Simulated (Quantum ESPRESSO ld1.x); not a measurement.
The nuclear charge of the berkelium ion Bk2+ is varied continuously with 95 electrons held in [Rn] 5f9. Method: Dirac Kohn-Sham, BLYP, spin-unpolarised, spherical densities, point nucleus; open shells fill j = l - 1/2 first; computed with ld1.x of Quantum ESPRESSO 7.5. By the Hellmann-Feynman theorem dE/dZ = E(electron-nucleus)/Z, the electronic potential at the nucleus.

Z     E (hartree)  E(electron-nucleus)/Z (hartree)   HOMO  e(HOMO) (eV)  <r> HOMO (bohr)
96.6    -31883.04                         -863.936  5f7/2       -11.181            1.323
96.8    -32056.16                         -867.299  5f7/2       -13.732            1.289
97      -32229.96                         -870.672  5f7/2       -16.408            1.260
97.2    -32404.43                         -874.056  5f7/2       -19.198            1.234
97.4    -32579.58                         -877.452  5f7/2       -22.093            1.210
97.6    -32755.41                         -880.860  5f7/2       -25.088            1.188
97.8    -32931.93                         -884.281  5f7/2       -28.176            1.168
98      -33109.13                         -887.714  5f7/2       -31.354            1.149

The central difference of E at Z = 97 is -870.674 hartree, to compare with the third column; the second derivative is -16.9 hartree.

Cost: 8 timed runs behind this took 1.1 to 1.9 s of wall time each (median 1.6 s), on one thread (processor not recorded).
